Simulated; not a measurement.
Values are calculated unless marked as measured or tabulated.
Es2+, 97 electrons, occupied as [Xe] 4f14 5d10 5f11 6p6 7p2 (not the ground configuration). Code: a radial shooting solver on a logarithmic mesh with Libxc functionals. Model: scalar-relativistic Kohn-Sham, OLYP, spin-unpolarised, spherical densities, finite nucleus; Fermi nuclear charge, rms radius 5.85 fm (estimated from 0.836 A^(1/3) + 0.57 fm).

Local quantities along the radius. ELF = 1/(1 + alpha^2) is the electron localisation function; alpha = (tau - tau_W)/tau_unif compares the Pauli kinetic energy density with that of the uniform gas; 4 pi r^2 rho is in e/bohr. tau is taken from the large components.

r (bohr),ELF,alpha,4 pi r^2 rho
0.00132,0.999,0.02372,45.21
0.001818,0.999,0.03044,63.75
0.002504,0.998,0.04177,86.43
0.003449,0.996,0.06252,111.2
0.004749,0.989,0.1046,133.2
0.00654,0.962,0.2000,145.8
0.009007,0.841,0.4350,143.8
0.0124,0.525,0.9503,131.8
0.01708,0.336,1.407,129.0
0.02352,0.492,1.016,154.6
0.03239,0.725,0.6156,192.2
0.04461,0.681,0.6848,192.0
0.06143,0.379,1.280,160.4
0.08393,0.485,1.031,173.5
0.1156,0.700,0.6539,191.7
0.1592,0.397,1.231,137.7
0.2192,0.488,1.024,134.0
0.3019,0.709,0.6408,132.2
0.4157,0.339,1.396,65.60
0.5725,0.535,0.9329,50.70
0.7884,0.594,0.8259,39.63
1.086,0.376,1.288,20.57
1.495,0.442,1.124,10.55
2.059,0.227,1.843,3.374
2.836,0.036,5.202,0.9746
3.905,0.371,1.302,0.7344
5.377,0.270,1.643,0.2343
7.405,0.025,6.202,0.02260
10.2,0.000,76.60,0.0003778

On this mesh the ELF has minima near r = 0.017, 0.072, 0.19, 0.49, 1.1, 2.8 bohr, which separate the shells, and maxima near 0.038 (0.75), 0.12 (0.70), 0.30 (0.71), 0.67 (0.66), 1.5 (0.44), 4.6 (0.41).

The calculation behind this took 0.25 s (wall time) on one thread (processor not recorded).
